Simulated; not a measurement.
Reactions of C2H5BClFO (`CC(O)(F)BCl`).

Isolated molecules relaxed with PBE0-D4/def2-TZVP; ΔE leaves out vibrations. CCSD(T)/CBS adds triple-zeta CCSD(T) − MP2 to the extrapolated MP2 energy (def2 sets, frozen cores). This one scheme is used for every species, atoms too. Open shells (•) are unrestricted, without spin–orbit coupling. Spin–orbit coupling would lower the free atoms: a little for B, C, Cl, F, O. For Ge outer-core shells are correlated without core-valence functions, so the limit isn't a true one: a few kJ/mol of doubt a bond, and 10 to 20 or more in all where bonds break to atoms. Scalar relativity is left out up to krypton. One conformer a species, not always the lowest. Close contacts that the SMILES don't draw, and that count in the energies: Cl···Al 2.55 Å in `[CH3][Al]([CH3])[O]BCl`; O···B 1.66 Å in `BC(O)O`; O···B 1.70 Å in `BC(O)OBCl`.

Question: Order these by ΔE at CCSD(T)/CBS, lowest first. (An estimate is asked.)
A. `CC(O)(F)BCl` + `BC` → `BCBCl` + `CC(O)F`
B. `CC(O)(F)BCl` → B• + 2 C• + Cl• + F• + 5 H• + O•
C. `CC(O)(F)BCl` + `O[SiH2][SiH3]` → `[SiH3][SiH2]OBCl` + `CC(O)F`
D. `CC(O)(F)BCl` → `[CH2]` (triplet) + `OC(F)BCl`
E. `CC(O)(F)BCl` + `[OH][GeH]([F])[SH]` → `C[O][GeH]([F])[SH]` + `OC(F)BCl`
F. `CC(O)(F)BCl` + H₂O → `CC(O)(O)F` + `BCl`
G. `CC(O)(F)BCl` + `BC(O)O` → `BC(O)OBCl` + `CC(O)F`
H. `CC(O)(F)BCl` + `[CH3][Al]([CH3])[OH]` → `[CH3][Al]([CH3])[O]BCl` + `CC(O)F`

Answer: H (-1.91 eV), C (-1.68 eV), G (-1.53 eV), A (-0.45 eV), F (+0.07 eV), E (+0.82 eV), D (+4.75 eV), B (+43.81 eV).

Largest T1 diagnostic: 0.014, for B•.

Wall times of runs on species here (3 to 13 atoms): PBE0-D4/def2-TZVP relaxation (17 runs), 0.8 s to 2.2 min each on 2 to 4 threads, plus one NVIDIA H100 GPU for 2 of the runs; PBE0-D4/def2-TZVP vibrational analysis (12 runs), 0.8 s to 4.7 min each on 2 to 4 threads. They ran on various AMD EPYC, Arm Neoverse and Intel Xeon processors (where recorded). Some hosts and some GPUs were shared with other jobs. The program was a development build.
